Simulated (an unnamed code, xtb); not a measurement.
One start, two levels: C3H5Si, drawn as [H]/[C]=C1/C[SiH2]1.

```xyz
9

C      0.0482     1.2446    -1.6319
C     -0.8205     0.1856     0.7253
Si     0.4818    -0.9491     0.6376
C     -0.0968     0.5110    -0.5336
H      0.8609     1.0360    -2.3187
H     -0.7092     0.9743     1.4975
H     -1.8294    -0.2372     0.5403
H      0.2757    -2.2013    -0.1049
H      1.7894    -0.5640     1.1887
```
Charge 0, spin multiplicity 2.

With GFN2-xTB as run in xtb 6.7.1 the first stationary point (minimum) lies 1.56 eV below the start; it rearranges (lost Si3–C4); point group C1.

Question: What does PBE0-D3(BJ)/def2-TZVP, unrestricted in the unnamed code give from the same start?

Answer: A different structure: the first stationary point (minimum) lies 0.69 eV below the start; the intended bonds are there; point group Cs.
Bonds (Å): C1–C4 1.282, C1–H5 1.079, C2–Si3 1.857, C2–C4 1.507, C2–H6 1.088, C2–H7 1.088, Si3–C4 1.866, Si3–H8 1.478, Si3–H9 1.478; angles (°): C4–C1–H5 138.1, Si3–C2–C4 66.4, Si3–C2–H6 119.3, Si3–C2–H7 119.3, C4–C2–H6 115.4, C4–C2–H7 115.4, H6–C2–H7 113.0, C2–Si3–C4 47.8, C2–Si3–H8 119.1, C2–Si3–H9 119.1, C4–Si3–H8 119.9, C4–Si3–H9 119.8, H8–Si3–H9 114.8, C1–C4–C2 143.2 (the first ones only). GFN2-xTB: This xTB method has no spin polarisation; the multiplicity only sets the occupations.
PBE0-D3(BJ): Another start of this set ends 1.69 eV lower at this level (bonds 2 C–C, 4 C–H, 2 C–Si, 1 H–Si; C1).
PBE0-D3(BJ): <S²> = 0.77. Bonds are judged by distance (1.2 times the sum of covalent radii, 1.32 for bridging hydrogen, 1.5 where pieces are held stiffly; atoms across a flat four-ring of two O, N, S or halogen bridges, and doubly bridged s-block atoms, are not joined).
